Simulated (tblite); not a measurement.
Q: Give a GFN2-xTB geometry of `[P@](=O)([O-])(O)c1cccc(c1)C`. (Charge -1.)

A: 
```
atom  x, y, z in Å
C1    -2.690   -0.970   -0.265
C2    -1.458   -0.140   -0.034
C3    -1.541    1.129    0.522
C4    -0.397    1.886    0.727
C5     0.839    1.378    0.377
C6     0.937    0.110   -0.170
P7     2.585   -0.538   -0.699
O8     2.465   -1.978   -1.075
O9     3.219    0.455   -1.598
O10    3.364   -0.488    0.784
C11   -0.206   -0.636   -0.376
H12   -3.586   -0.440    0.057
H13   -2.790   -1.211   -1.323
H14   -2.624   -1.909    0.284
H15   -2.510    1.532    0.796
H16   -0.482    2.875    1.160
H17    1.746    1.946    0.519
H18    3.220   -1.371    1.116
H19   -0.098   -1.620   -0.810
```

Any rigid rotation of these coordinates is as good. Atoms count from 1 in this order. C2 (substituted aromatic carbon) is planar (angles 121.1°, 120.2° and 118.6°, sum 360.0°, 0.00 Å off the plane of its three neighbours). C3 (aromatic CH carbon) is planar (angles 120.6°, 119.7° and 119.7°, sum 360.0°, 0.00 Å off the plane of its three neighbours). C11 (aromatic CH carbon) is planar (angles 121.1°, 120.9° and 118.0°, sum 360.0°, 0.00 Å off the plane of its three neighbours). Of the pairs four or more bonds apart, O8···H19 is among the closest relative to their van der Waals radii: 2.60 Å, 96 % of the sum of Bondi's values.

Bonds between heavy atoms (Å): C1–C2 1.504, C2–C3 1.387, C3–C4 1.387, C4–C5 1.382, C5–C6 1.384, C6–P7 1.848, P7=O8 1.492, P7–O9 1.483, P7–O10 1.675, C6–C11 1.380, C2–C11 1.390.

The geometry is computed with GFN2-xTB (gas phase).

Point group: C1 (no symmetry element, even within 0.4 Å). Its lowest GFN2-xTB frequency is 3i cm⁻¹, too small to tell a flat minimum from a shallow saddle. Torsions: C5–C6–P7–O8 172°, C6–P7–O10–H 93°. 2 starts were optimised and ended at 0.00 and 1.25 kcal/mol (GFN2-xTB); the lowest of these is shown.

One conformer stands for the species.

Wall times with 19 atoms in the input: GFN2-xTB geometry optimisation, 0.76 s; GFN2-xTB harmonic vibrations run, 0.92 s. They ran on one thread of Arm Neoverse V1. This isn't a like-for-like benchmark. The hosts were shared, so the times are rough.
